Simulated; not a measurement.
Species: Db IV. Configuration: [Rn] 5f14 6d1.75 6f0.25 (fractional occupations, a model configuration).

Method: scalar-relativistic Kohn-Sham, PBE, spin-polarised, spherical densities, finite nucleus; open shells are filled with parallel spins first (spin-orbit coupling, left out, can overturn this in heavy ions); Fermi nuclear charge, rms radius 5.96 fm (estimated from 0.836 A^(1/3) + 0.57 fm); computed with a radial shooting solver on a logarithmic mesh with Libxc functionals.

Energy parts (eV):
| part | energy |
|---|---|
| total | -1073389.10 |
| kinetic | 1350986.37 |
| electron-nucleus | -2795547.64 |
| Hartree | 387567.43 |
| exchange-correlation | -16395.26 |

Orbitals (lengths in bohr, moments of r in powers of bohr; r(max) is where P^2 peaks; r(90%) holds 90 % of the orbital's charge):
1s up: occ. 1; eigenvalue (eV) -161657.4; <r^4> 9.317e-08; r(90%) 0.0208; <1/r> 159.7; r(max) 0.006214
1s down: occ. 1; eigenvalue (eV) -161657.4; <r^4> 9.317e-08; r(90%) 0.0208; <1/r> 159.7; r(max) 0.006214
2s up: occ. 1; eigenvalue (eV) -31927.85; <r^4> 0.00001185; r(90%) 0.0730; <1/r> 37.73; r(max) 0.03880
2s down: occ. 1; eigenvalue (eV) -31927.81; <r^4> 0.00001185; r(90%) 0.0730; <1/r> 37.73; r(max) 0.03880
2p up: occ. 3; eigenvalue (eV) -25031.52; <r^4> 0.00001275; r(90%) 0.0743; <1/r> 28.72; r(max) 0.03476
2p down: occ. 3; eigenvalue (eV) -25031.48; <r^4> 0.00001275; r(90%) 0.0743; <1/r> 28.72; r(max) 0.03476
3s up: occ. 1; eigenvalue (eV) -8413.016; <r^4> 0.0004179; r(90%) 0.177; <1/r> 13.66; r(max) 0.1112
3s down: occ. 1; eigenvalue (eV) -8413.008; <r^4> 0.0004179; r(90%) 0.177; <1/r> 13.66; r(max) 0.1112
3p up: occ. 3; eigenvalue (eV) -6552.653; <r^4> 0.0005656; r(90%) 0.192; <1/r> 11.20; r(max) 0.1176
3p down: occ. 3; eigenvalue (eV) -6552.644; <r^4> 0.0005655; r(90%) 0.192; <1/r> 11.20; r(max) 0.1176
3d up: occ. 5; eigenvalue (eV) -5262.086; <r^4> 0.0004478; r(90%) 0.181; <1/r> 10.19; r(max) 0.09689
3d down: occ. 5; eigenvalue (eV) -5262.062; <r^4> 0.0004478; r(90%) 0.181; <1/r> 10.19; r(max) 0.09689
4s up: occ. 1; eigenvalue (eV) -2327.526; <r^4> 0.007942; r(90%) 0.368; <1/r> 5.990; r(max) 0.2463
4s down: occ. 1; eigenvalue (eV) -2327.498; <r^4> 0.007942; r(90%) 0.368; <1/r> 5.990; r(max) 0.2463
4p up: occ. 3; eigenvalue (eV) -1723.546; <r^4> 0.01204; r(90%) 0.408; <1/r> 5.039; r(max) 0.2703
4p down: occ. 3; eigenvalue (eV) -1723.520; <r^4> 0.01204; r(90%) 0.408; <1/r> 5.039; r(max) 0.2703
4d up: occ. 5; eigenvalue (eV) -1231.635; <r^4> 0.01469; r(90%) 0.431; <1/r> 4.531; r(max) 0.2727
4d down: occ. 5; eigenvalue (eV) -1231.603; <r^4> 0.01468; r(90%) 0.431; <1/r> 4.531; r(max) 0.2727
4f up: occ. 7; eigenvalue (eV) -750.6240; <r^4> 0.01413; r(90%) 0.428; <1/r> 4.187; r(max) 0.2316
4f down: occ. 7; eigenvalue (eV) -750.5953; <r^4> 0.01413; r(90%) 0.428; <1/r> 4.187; r(max) 0.2316
5s up: occ. 1; eigenvalue (eV) -579.3368; <r^4> 0.1227; r(90%) 0.725; <1/r> 2.803; r(max) 0.4962
5s down: occ. 1; eigenvalue (eV) -579.2644; <r^4> 0.1228; r(90%) 0.725; <1/r> 2.803; r(max) 0.4962
5p up: occ. 3; eigenvalue (eV) -382.6459; <r^4> 0.2152; r(90%) 0.836; <1/r> 2.345; r(max) 0.5604
5p down: occ. 3; eigenvalue (eV) -382.5881; <r^4> 0.2152; r(90%) 0.836; <1/r> 2.345; r(max) 0.5605
5d up: occ. 5; eigenvalue (eV) -209.8548; <r^4> 0.3972; r(90%) 0.977; <1/r> 1.982; r(max) 0.6209
5d down: occ. 5; eigenvalue (eV) -209.8006; <r^4> 0.3964; r(90%) 0.976; <1/r> 1.982; r(max) 0.6209
5f up: occ. 7; eigenvalue (eV) -52.1278; <r^4> 1.731; r(90%) 1.40; <1/r> 1.466; r(max) 0.7217
5f down: occ. 7; eigenvalue (eV) -51.8899; <r^4> 1.669; r(90%) 1.38; <1/r> 1.472; r(max) 0.7213
6s up: occ. 1; eigenvalue (eV) -112.5131; <r^4> 2.693; r(90%) 1.57; <1/r> 1.207; r(max) 1.022
6s down: occ. 1; eigenvalue (eV) -112.0538; <r^4> 2.649; r(90%) 1.57; <1/r> 1.212; r(max) 1.021
6p up: occ. 3; eigenvalue (eV) -65.4796; <r^4> 7.061; r(90%) 2.01; <1/r> 0.9264; r(max) 1.248
6p down: occ. 3; eigenvalue (eV) -64.5187; <r^4> 6.896; r(90%) 1.99; <1/r> 0.9333; r(max) 1.243
6d up: occ. 1.75; eigenvalue (eV) -28.9846; <r^4> 35.64; r(90%) 3.03; <1/r> 0.6170; r(max) 1.716
6d down: occ. 0; eigenvalue (eV) -27.5274; <r^4> 34.97; r(90%) 3.02; <1/r> 0.6209; r(max) 1.702
6f up: occ. 0.25; eigenvalue (eV) -10.8642; <r^4> 740.0; r(90%) 6.52; <1/r> 0.2716; r(max) 3.847

The highest occupied level is 6f up at -10.864 eV. The configuration is held as typed, so some empty levels lie below it. Summed over all electrons, <r^2> = 54.30 bohr^2, which gives a Langevin (diamagnetic) susceptibility term of -43 x 10^-6 cm^3/mol. The density falls to 0.001 e/bohr^3 at r = 3.71 bohr. The spin density at the nucleus is -56.42 e/bohr^3 (1s -0.11, 2s -2.43, 3s 0.91, 4s 1.32, 5s 0.79, 6s -56.89). The electron density at the nucleus is 2.137e+07 e/bohr^3 (large components only).

The run behind this needed 0.48 s on one thread (processor not recorded).
